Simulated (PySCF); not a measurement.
## Correlation energy of Cl- (chlorine, charge -1)

[Ar], closed-shell 1S. All numbers are calculated (PySCF 2.14, the spin-free X2C one-electron Hamiltonian (Gaussian nucleus), in dyall-acv3z (19s12p6d4f, 113 functions)). Frozen: [Ne]; 8 electrons correlated; the 31 highest virtual orbitals of each spin left out.

| level | correlation energy (mhartree) |
| --- | --- |
| CCSD | -227.44 |
| (T) | -10.21 |
| CCSD(T) | -237.65 |

Diagnostics: T1 = 0.0061, D1 = 0.0093, largest double amplitude 0.031.

Task: Is a single reference adequate?

Result: Yes: T1 lies below 0.03 and no double amplitude reaches 0.07.
